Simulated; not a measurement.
W V, 70 electrons, occupied as [Xe] 4f14 6p2 (not the ground configuration). All-electron calculation, Dirac Kohn-Sham, Wu-Cohen GGA, spin-unpolarised, spherical densities, point nucleus; open shells are shared between the two j in proportion to 2j + 1. Program: a radial shooting solver on a logarithmic mesh with Libxc functionals.

X-ray form factor f0, the Fourier transform of the density (f0(0) = 70):

sin(theta)/lambda (1/angstrom),f0 (electrons)
0.05,69.265
0.1,67.299
0.15,64.621
0.2,61.664
0.25,58.630
0.3,55.568
0.4,49.485
0.5,43.839
0.6,38.945
0.8,31.248
1,25.577
1.25,20.643
1.5,17.511
2,13.862

The calculation behind this took 0.26 s (wall time) on one thread (processor not recorded).
